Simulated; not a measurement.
The same ligand exchange along the group Mg, Zn, Cd.

Isolated molecules relaxed with PBE0-D4/def2-TZVP; ΔE leaves out vibrations. CCSD(T)/CBS adds triple-zeta CCSD(T) − MP2 to the extrapolated MP2 energy (def2 sets, frozen cores). This one scheme is used for every species. Elements past krypton have def2 core potentials. For Cd, Mg outer-core shells are correlated without core-valence functions, which leaves a few kJ/mol of doubt a bond. Scalar relativity is left out up to krypton. One conformer a species, not always the lowest.

Problem. Order these by ΔE at CCSD(T)/CBS, lowest first. (Best estimate.)
A. `[SiH3][O][Zn][Cl]` + NH₃ → `[NH2][Zn][O][SiH3]` + HCl
B. `[SiH3][O][Mg][Cl]` + NH₃ → `[NH2][Mg][O][SiH3]` + HCl
C. `[SiH3][O][Cd][Cl]` + NH₃ → `[NH2][Cd][O][SiH3]` + HCl

Solution. A (+116.3 kJ/mol), C (+126.7 kJ/mol), B (+142.2 kJ/mol).

Largest T1 diagnostic: 0.015, for `[NH2][Zn][O][SiH3]`.

Wall times of runs on species here: PBE0-D4/def2-TZVP vibrational analysis (8 runs), 1.5 s to 2.6 min each. They ran on 2 to 4 threads of various AMD EPYC, Arm Neoverse and Intel Xeon processors (where recorded). Some shared hosts; development build.
